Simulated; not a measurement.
Values are calculated unless marked as measured or tabulated.
Q: The mean radii <r> (bohr) of the occupied orbitals of an atom or ion are listed with their occupations. Level of theory: Dirac Kohn-Sham, PBE, spin-unpolarised, spherical densities, finite nucleus; Fermi nuclear charge, rms radius of each element as measured or else 0.836 A^(1/3) + 0.57 fm (a radial shooting solver on a logarithmic mesh with Libxc functionals).

orbital  occ.      <r>
1s1/2       2  0.01366
2s1/2       2  0.05655
2p1/2       2  0.04576
2p3/2       4  0.05598
3s1/2       2   0.1471
3p1/2       2   0.1381
3p3/2       4   0.1565
3d3/2       4   0.1349
3d5/2       6   0.1403
4s1/2       2   0.3186
4p1/2       2   0.3165
4p3/2       4   0.3520
4d3/2       4   0.3476
4d5/2       6   0.3580
4f5/2       6   0.3435
4f7/2       8   0.3484
5s1/2       2   0.6302
5p1/2       2   0.6459
5p3/2       3   0.7021

Name the element and its charge. Open shells, if any, fill j = l - 1/2 first.

A: Z = 92, uranium, charge +25: U25+ in [Kr] 4d10 4f14 5s2 5p5. The 1s radius gives Z: for a bare nucleus <r> = (2 gamma + 1)/(2Z) with gamma = sqrt(1 - (Z/c)^2), 0.01349 bohr for Z = 92, and screening makes it slightly larger (0.01366 here). The occupations add up to 67, and the charge is Z minus that.

Run time: the run behind this took 0.16 s of wall time on one thread (processor not recorded).
